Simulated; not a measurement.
Coupled-cluster diagnostics for W(CH)F3 (CHF3W).

Geometry of the singlet (r2SCAN-D4/def2-SVP):

```xyz
6

W    -0.531    0.057    0.054
C     1.192   -0.129   -0.121
H     2.274   -0.245   -0.231
F    -1.043   -1.416    1.086
F    -1.170    0.026   -1.704
F    -0.723    1.706    0.915
```

In the def2 sets W takes a core potential; there is no spin–orbit coupling. Correlated methods freeze 4 core orbitals; core or outer-core shells of W are correlated, in sets that lack core-valence functions.

Question: Estimate the CCSD(T) correlation energy, the shares of MP2 and (T), T1 and the reference's ⟨S²⟩ for: charge 0, singlet, own geometry in def2-TZVPP; and the rough time on 4 threads of INTEL XEON PLATINUM 8581C on a shared host.

Answer: 
| state | basis | correlation (eV) | MP2 share (%) | (T) share (%) | T1 | ⟨S²⟩ (pure) | wall time | remarks |
| --- | --- | --- | --- | --- | --- | --- | --- | --- |
| charge 0, singlet, own geometry | def2-TZVPP | -38.824 | 98.9 | 4.4 | 0.020 | 0.00 (0.00) | 51 s | restricted SCF unstable |
Customary marks for T1 are 0.02 (closed shells), 0.045 (open shells) and about 0.05 (3d metals). T1 stays under 0.02 throughout.

Hardware: 4 threads of Intel Xeon Platinum 8581C. The machine was shared, and the program was a development build.
